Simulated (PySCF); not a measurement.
Start geometry of `COc1ccc(C(C)=O)cc1` (4'-methoxyacetophenone) from GFN2-xTB (Å):
```
atom  x, y, z in Å
C1     3.8532   -0.2410    0.1153
O2     2.7319   -1.0626   -0.1130
C3     1.4935   -0.5236   -0.0039
C4     0.4263   -1.3973   -0.2399
C5    -0.8753   -0.9599   -0.1577
C6    -1.1567    0.3706    0.1639
C7    -2.5247    0.9249    0.2711
C8    -3.6753   -0.0194    0.0152
O9    -2.7161    2.0891    0.5520
C10   -0.0860    1.2331    0.3979
C11    1.2225    0.8045    0.3188
H12    4.7219   -0.8821   -0.0265
H13    3.8952    0.5880   -0.5980
H14    3.8583    0.1553    1.1355
H15    0.6561   -2.4218   -0.4879
H16   -1.6720   -1.6621   -0.3462
H17   -3.6118   -0.4232   -0.9926
H18   -4.6116    0.5213    0.1274
H19   -3.6488   -0.8436    0.7242
H20   -0.3089    2.2601    0.6464
H21    2.0192    1.5068    0.5078
```

**Question.** What comes out of this run: PySCF 2.14.0, PBE0-D3(BJ)/def2-SVP geometry optimisation, gas phase?

**Answer.** 
```
atom  x, y, z in Å
C1     3.4421   -0.0432    0.0957
O2     2.3361   -0.8737   -0.1334
C3     1.1004   -0.3585   -0.0296
C4     0.0391   -1.2450   -0.2693
C5    -1.2704   -0.8025   -0.1856
C6    -1.5598    0.5327    0.1386
C7    -2.9460    1.0704    0.2441
C8    -4.1025    0.1334   -0.0112
O9    -3.1407    2.2337    0.5286
C10   -0.4927    1.4053    0.3755
C11    0.8266    0.9782    0.2958
H12    4.3349   -0.6661   -0.0408
H13    3.4792    0.7962   -0.6203
H14    3.4434    0.3632    1.1220
H15    0.2781   -2.2799   -0.5204
H16   -2.0778   -1.5123   -0.3768
H17   -4.0509   -0.2881   -1.0270
H18   -5.0395    0.6906    0.1060
H19   -4.0876   -0.7112    0.6950
H20   -0.7314    2.4411    0.6269
H21    1.6337    1.6859    0.4866
```

The energy falls by 0.045 eV over 5 energy and gradient evaluations, the largest force component goes from 0.0096 to 2.6e-04 Eh/bohr, and the atoms move by 0.022 Å rms after alignment. Among the bonds, C5–H16, C8–H17 and C8–H19 change most and about equally (+0.013 to +0.014 Å). Bonds longer at the end by more than 0.005 Å: 15 of 21; shorter: 2. Rotational constants go from 3367, 574.6, 493.9 to 3343, 572.0, 491.5 MHz. The orientation of the end geometry is arbitrary; only internal coordinates are fixed.

The run used 204 basis functions and 38 SCF cycles in all.

PBE0-D3(BJ)/def2-SVP frequencies: not computed here. One conformer, not necessarily the lowest.

Time and hardware: the PBE0-D3(BJ)/def2-SVP geometry optimisation behind this (21 atoms in its input) took 1.8 min of wall time on one thread of Arm Neoverse V1, with a peak memory of 0.94 GiB. The host was shared, so the time is rough.
